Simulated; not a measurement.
Program: an electronic-structure code.

Input file:

```yaml
crystal:
  periodic: [false, false, false]
  atoms:
    - { symbol: C, position_ang: [-0.805588, 1.15146, -0.519799] }
    - { symbol: S, position_ang: [-0.296898, 0.238361, 0.97108] }
    - { symbol: Sb, position_ang: [1.114558, -1.481199, -0.046057] }
    - { symbol: H, position_ang: [-1.375302, 0.522903, -1.219492] }
    - { symbol: H, position_ang: [0.048591, 1.606263, -1.042108] }
    - { symbol: H, position_ang: [-1.463595, 1.958184, -0.166195] }
    - { symbol: H, position_ang: [2.404218, -1.287754, 1.073467] }
    - { symbol: H, position_ang: [0.466316, -2.765319, 0.893504] }
basis:
  gaussian: { orbitals: def2-SVP }
hamiltonian:
  xc: pbe0
  dispersion: d4
neb:
  order_check: false
  images: 5
  f_tol: 0.05
  max_iterations: 8
  initial_path: idpp
  optimiser: lbfgs
  climbing: immediate
  final_atoms:
    - { symbol: C, position_ang: [-0.805588, 1.15146, -0.519799] }
    - { symbol: S, position_ang: [-0.296898, 0.238361, 0.97108] }
    - { symbol: Sb, position_ang: [1.114558, -1.481199, -0.046057] }
    - { symbol: H, position_ang: [-1.375302, 0.522903, -1.219492] }
    - { symbol: H, position_ang: [0.048591, 1.606263, -1.042108] }
    - { symbol: H, position_ang: [-1.463595, 1.958184, -0.166195] }
    - { symbol: H, position_ang: [2.404218, -1.287754, 1.073467] }
    - { symbol: H, position_ang: [0.466316, -2.765319, 0.893504] }
```

Run as:

```bash
$ dft run input.yaml --threads 1 --pin off --max-ram 2048MiB --backend cpu --events-out ev --progress --plain --runs-dir out
```

Problem. Does this input run?

Solution. The input was rejected before any iteration.

```
Error: invalid value for `neb.final_atoms`: is identical to crystal.atoms — the two endpoints must differ for a path to exist
```

Time and hardware: the PBE0-D4/def2-SVP path search behind this (8 atoms in its input) lasted 0.03 s of wall time on one thread of Arm Neoverse V1. The host was shared, and the program was a development build.
